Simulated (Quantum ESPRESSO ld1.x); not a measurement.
All-electron atom: Am67+ in [Ar] 3d10 (the NIST ground configuration). All-electron calculation, scalar-relativistic Kohn-Sham, LDA (Slater exchange, VWN5 correlation), spin-polarised, spherical densities, point nucleus. Program: ld1.x of Quantum ESPRESSO 7.5. Some entries of the table are withheld. Estimate them.

orbital,occ.,eigenvalue (eV),<1/r> (bohr^-1)
1s,2,(1),130.6
2s,2,(2),30.85
2p,6,(3),25.23
3s,2,(4),(5)
3p,6,-8980.41,(6)
3d,10,-8056.79,9.258

Answer. 
(1) 1s eigenvalue (eV): -130023
(2) 2s eigenvalue (eV): -28122.4
(3) 2p eigenvalue (eV): -23863.0
(4) 3s eigenvalue (eV): -10170.7
(5) 3s <1/r> (bohr^-1): 11.57
(6) 3p <1/r> (bohr^-1): 10.02

Timing: the run behind this took 0.88 s of wall time on one thread (processor not recorded).
